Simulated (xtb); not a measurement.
xtb input:

```bash
xtb mol.xyz --gfn 2 --ohess tight --chrg -1 --uhf 0
```
mol.xyz:
```
5

P      0.01490277     0.00457661     0.28654690
H     -0.03422008     0.01714456    -1.21479613
H      1.39679441     0.00570488     0.27285496
H     -0.72344172     1.25565023     0.32697708
H     -0.70498311    -1.20075287     0.25876072
```

Question: Predict the final energy.

Answer: -4.69399 Eh (GFN2-xTB).

Whether it binds its extra electron was not tested at this geometry.
